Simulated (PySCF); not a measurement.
PySCF input (PW6B95/def2-TZVPD) for a single point on triplet KOH at a B3LYP-D3(BJ)/def2-TZVP geometry. The ground state of KOH is the closed-shell singlet. The triplet SCF converged, but the stability analysis did not confirm the solution as stable, so a lower triplet solution may exist:

```python
from pyscf import gto, scf, dft

mol = gto.M(
    atom='''
    K    -0.70539967   -0.28145487   -0.57490998
    O     1.48097262    0.48588858    1.20201230
    H     1.55481278    1.46053390    1.30719115
    ''',
    basis='def2-tzvpd',
    charge=0,
    spin=2,
    verbose=4,
)

mf = dft.UKS(mol, xc='pw6b95').density_fit(auxbasis='def2-universal-jkfit')
mf.grids.level = 3
mf.conv_tol = 1e-9
mf.max_cycle = 100
mf.max_memory = 1500
mf.kernel()
if not mf.converged:
    mf = mf.newton()
    mf.kernel(mf.make_rdm1())
for _ in range(2):
    mo, _, stable, _ = mf.stability(return_status=True)
    if stable:
        break
    mf.kernel(mf.make_rdm1(mo, mf.mo_occ))
mf.analyze()
```

Output:

```
PySCF version 2.14.0

[INPUT] verbose = 4
[INPUT] num. atoms = 3
[INPUT] num. electrons = 28
[INPUT] charge = 0
[INPUT] spin (= nelec alpha-beta = 2S) = 2
[INPUT] symmetry False subgroup None
[INPUT] Mole.unit = angstrom
[INPUT] Symbol           X                Y                Z      unit          X                Y                Z       unit  Magmom
[INPUT]  1 K     -0.705399670000  -0.281454870000  -0.574909980000 AA   -1.333012184659  -0.531872620725  -1.086422408479 Bohr   0.0
[INPUT]  2 O      1.480972620000   0.485888580000   1.202012300000 AA    2.798632649780   0.918196343254   2.271474045359 Bohr   0.0
[INPUT]  3 H      1.554812780000   1.460533900000   1.307191150000 AA    2.938170329174   2.760009066643   2.470233265955 Bohr   0.0

nuclear repulsion = 34.793594646275
number of shells = 33
number of NR pGTOs = 134
number of NR cGTOs = 85
basis = def2-tzvpd
ecp = {}

******** <class 'pyscf.df.df_jk.DFUKS'> ********
method = DFUKS
initial guess = minao
damping factor = 0
level_shift factor = 0
DIIS = <class 'pyscf.scf.diis.CDIIS'>
diis_start_cycle = 1
diis_space = 8
diis_damp = 0
SCF conv_tol = 1e-09
SCF conv_tol_grad = None
SCF max_cycles = 100
direct_scf = False
number electrons alpha = 15  beta = 13
XC library pyscf.dft.libxc version 7.1.2
    S. Lehtola, C. Steigemann, M. J. T. Oliveira, and M. A. L. Marques,  SoftwareX 7, 1–5 (2018)
XC functionals = pw6b95
    Y. Zhao and D. G. Truhlar,  J. Phys. Chem. A 109, 5656 (2005)
radial grids:
    Treutler-Ahlrichs [JCP 102, 346 (1995); DOI:10.1063/1.469408] (M4) radial grids

becke partition: Becke, JCP 88, 2547 (1988); DOI:10.1063/1.454033
pruning grids: <function nwchem_prune>
grids dens level: 3
symmetrized grids: False
atomic radii adjust function: <function treutler_atomic_radii_adjust>
small_rho_cutoff = 0
Set gradient conv threshold to 3.16228e-05
tot grids = 43936
******** <class 'pyscf.df.df.DF'> ********
auxbasis = def2-universal-jkfit
init E= -676.03543090363
  alpha nocc = 15  HOMO = -0.0811775965385308  LUMO = -0.0249031212960581
  beta  nocc = 13  HOMO = -0.418444459997289  LUMO = -0.414525078239328

WARN: HOMO -0.0811775965385308 >= LUMO -0.414525078239328

cycle= 1 E= -676.166224142412  delta_E= -0.131  |g|= 0.228  |ddm|= 0.882
  alpha nocc = 15  HOMO = -0.100066413511207  LUMO = 0.00168936792002174
[...]
WARN: HOMO -0.101652539727354 >= LUMO -0.191978280405948

Extra cycle  E= -676.187775235358  delta_E= 6.51e-09  |g|= 0.000235  |ddm|= 0.000121
converged SCF energy = -676.187775235358  <S^2> = 2.0025383  2S+1 = 3.0016917
**** SCF Summaries ****
Total Energy =                        -676.187775235358117
Nuclear Repulsion Energy =              34.793594646275004
One-electron Energy =                 -997.657557793933165
Two-electron Energy =                  286.676187912300009
Two-electron Coulomb Energy =          329.531783313331971
DFT Exchange-Correlation Energy =      -42.855595401031955
HOMO-LUMO gap [eV] =                    -2.457888597147638
**** MO energy ****
                             alpha | beta                alpha | beta
MO #1   energy= -130.252562472748  | -130.252012520397  occ= 1 | 1
MO #2   energy= -19.3994266994503  | -19.3744066454843  occ= 1 | 1
MO #3   energy= -13.336526375049   | -13.3357282283526  occ= 1 | 1
MO #4   energy= -10.6480752958267  | -10.6476633383926  occ= 1 | 1
MO #5   energy= -10.6480630067667  | -10.6476538470698  occ= 1 | 1
MO #6   energy= -10.6477820762258  | -10.6473195101489  occ= 1 | 1
MO #7   energy= -1.41233587343306  | -1.40986288379902  occ= 1 | 1
MO #8   energy= -1.08277140644334  | -1.00661889037552  occ= 1 | 1
MO #9   energy= -0.76632891910683  | -0.76451173082021  occ= 1 | 1
MO #10  energy= -0.766159183658875 | -0.764373493476123 occ= 1 | 1
MO #11  energy= -0.764999772972545 | -0.763315052775677 occ= 1 | 1
MO #12  energy= -0.532337309545014 | -0.503356849941852 occ= 1 | 1
MO #13  energy= -0.472213179515691 | -0.3746060540184   occ= 1 | 1
MO #14  energy= -0.405188697044537 | -0.191978280405948 occ= 1 | 0
MO #15  energy= -0.101652539727354 | -0.0316533577204777 occ= 1 | 0
MO #16  energy= -0.029556653305337 | 0.00292107495755298 occ= 0 | 0
MO #17  energy= -0.0197811479714117 | 0.0289146356031935 occ= 0 | 0
MO #18  energy= -0.0167105539018325 | 0.0345716071827206 occ= 0 | 0
MO #19  energy= 0.021323564677921  | 0.0513440179317537 occ= 0 | 0
MO #20  energy= 0.0309779400628206 | 0.0701769107288379 occ= 0 | 0
MO #21  energy= 0.0483642383769457 | 0.0802638149999037 occ= 0 | 0
MO #22  energy= 0.0504976293804705 | 0.0861778271697667 occ= 0 | 0
MO #23  energy= 0.052024150022733  | 0.0917269730740424 occ= 0 | 0
MO #24  energy= 0.0542067320037683 | 0.0923760131484646 occ= 0 | 0
MO #25  energy= 0.0586425948536769 | 0.0956675872568438 occ= 0 | 0
MO #26  energy= 0.0598396726687866 | 0.0981558099791973 occ= 0 | 0
MO #27  energy= 0.0604244582704962 | 0.110083840754733  occ= 0 | 0
MO #28  energy= 0.0952463177505255 | 0.116195466354001  occ= 0 | 0
MO #29  energy= 0.11048646942873   | 0.134646166710095  occ= 0 | 0
MO #30  energy= 0.113008892828469  | 0.136061165536979  occ= 0 | 0
MO #31  energy= 0.157311602071059  | 0.178077453833371  occ= 0 | 0
MO #32  energy= 0.200383278119555  | 0.21156659572924   occ= 0 | 0
MO #33  energy= 0.230882752832083  | 0.246855177258743  occ= 0 | 0
MO #34  energy= 0.245374468863301  | 0.264211981215459  occ= 0 | 0
MO #35  energy= 0.249869829683031  | 0.278866489008897  occ= 0 | 0
MO #36  energy= 0.259132271409602  | 0.283417967418691  occ= 0 | 0
MO #37  energy= 0.259437025374335  | 0.285317492434479  occ= 0 | 0
MO #38  energy= 0.263581456965237  | 0.288642061870899  occ= 0 | 0
MO #39  energy= 0.266786569133346  | 0.289941524494514  occ= 0 | 0
MO #40  energy= 0.291290030767353  | 0.307375889082453  occ= 0 | 0
MO #41  energy= 0.395369488729943  | 0.410485818711219  occ= 0 | 0
MO #42  energy= 0.413842824064239  | 0.427644893896021  occ= 0 | 0
MO #43  energy= 0.418862030846349  | 0.430271464427023  occ= 0 | 0
MO #44  energy= 0.457756949646674  | 0.477343606383662  occ= 0 | 0
MO #45  energy= 0.474723984230294  | 0.485523975635828  occ= 0 | 0
MO #46  energy= 0.589147566008501  | 0.603456906425371  occ= 0 | 0
MO #47  energy= 0.596327574696392  | 0.644722457067209  occ= 0 | 0
MO #48  energy= 0.640107895095159  | 0.648825959751858  occ= 0 | 0
MO #49  energy= 0.661892948782659  | 0.679340967283168  occ= 0 | 0
MO #50  energy= 0.684443043494145  | 0.69977390465406   occ= 0 | 0
MO #51  energy= 0.772947588692332  | 0.790653070159365  occ= 0 | 0
MO #52  energy= 0.830757631021335  | 0.850709873324632  occ= 0 | 0
MO #53  energy= 0.908245493349462  | 0.928431915346238  occ= 0 | 0
MO #54  energy= 1.05576607524526   | 1.06801206980043   occ= 0 | 0
MO #55  energy= 1.13532978288488   | 1.14291340784018   occ= 0 | 0
MO #56  energy= 1.13601644598381   | 1.14340123273221   occ= 0 | 0
MO #57  energy= 1.15790672465211   | 1.16472962751789   occ= 0 | 0
MO #58  energy= 1.16366044592442   | 1.1707199106742    occ= 0 | 0
MO #59  energy= 1.23356708271526   | 1.24248132438225   occ= 0 | 0
MO #60  energy= 1.48730942231656   | 1.51709040441047   occ= 0 | 0
MO #61  energy= 1.56830787781066   | 1.57581775692975   occ= 0 | 0
MO #62  energy= 1.67322641551623   | 1.71192406896067   occ= 0 | 0
MO #63  energy= 1.69711383932464   | 1.72545263767457   occ= 0 | 0
MO #64  energy= 1.70382793428617   | 1.75845688369693   occ= 0 | 0
MO #65  energy= 2.05116706191799   | 2.08548197075169   occ= 0 | 0
MO #66  energy= 2.09629716084328   | 2.10352016800209   occ= 0 | 0
MO #67  energy= 2.4360286370835    | 2.44492793643564   occ= 0 | 0
MO #68  energy= 2.63143979255327   | 2.73010413948956   occ= 0 | 0
MO #69  energy= 2.71625104004086   | 2.73185048947731   occ= 0 | 0
MO #70  energy= 2.7527804639695    | 2.77432838242213   occ= 0 | 0
MO #71  energy= 3.02002132536847   | 3.05931575354964   occ= 0 | 0
MO #72  energy= 3.72186467472819   | 3.75013737631405   occ= 0 | 0
MO #73  energy= 5.02873472048527   | 5.07638108699436   occ= 0 | 0
MO #74  energy= 5.03209691264714   | 5.08095056671021   occ= 0 | 0
MO #75  energy= 5.04421627464801   | 5.10972240998811   occ= 0 | 0
MO #76  energy= 5.04663800250897   | 5.11459613541345   occ= 0 | 0
MO #77  energy= 5.31170766425517   | 5.37028874010975   occ= 0 | 0
MO #78  energy= 5.36301882933969   | 5.37611435399491   occ= 0 | 0
MO #79  energy= 6.02875401870233   | 6.07212428177512   occ= 0 | 0
MO #80  energy= 6.25962942668536   | 6.35273104516468   occ= 0 | 0
MO #81  energy= 6.27573053327614   | 6.36240610845363   occ= 0 | 0
MO #82  energy= 6.34234758780233   | 6.4345664119359    occ= 0 | 0
MO #83  energy= 6.41870317575246   | 6.44201162323288   occ= 0 | 0
MO #84  energy= 6.87160504216735   | 6.90292956235801   occ= 0 | 0
MO #85  energy= 43.4515241155563   | 43.4785558394259   occ= 0 | 0

To work with the spin densities directly, `use mulliken_meta_spin()` only printing them here.

 ** Mulliken spin pop alpha/beta on meta-lowdin orthogonal AOs **
 ** Mulliken Spin Density (per AO)  **
spin_pop of  0 K 1s        0.00000
spin_pop of  0 K 2s        0.00004
spin_pop of  0 K 3s        0.00038
spin_pop of  0 K 4s        0.95327
spin_pop of  0 K 5s       -0.00006
spin_pop of  0 K 6s        0.00020
spin_pop of  0 K 2px      -0.00000
spin_pop of  0 K 2py      -0.00000
spin_pop of  0 K 2pz      -0.00000
spin_pop of  0 K 3px      -0.00001
spin_pop of  0 K 3py      -0.00001
spin_pop of  0 K 3pz      -0.00001
spin_pop of  0 K 4px       0.00064
spin_pop of  0 K 4py       0.00342
spin_pop of  0 K 4pz       0.00029
spin_pop of  0 K 5px       0.00020
```
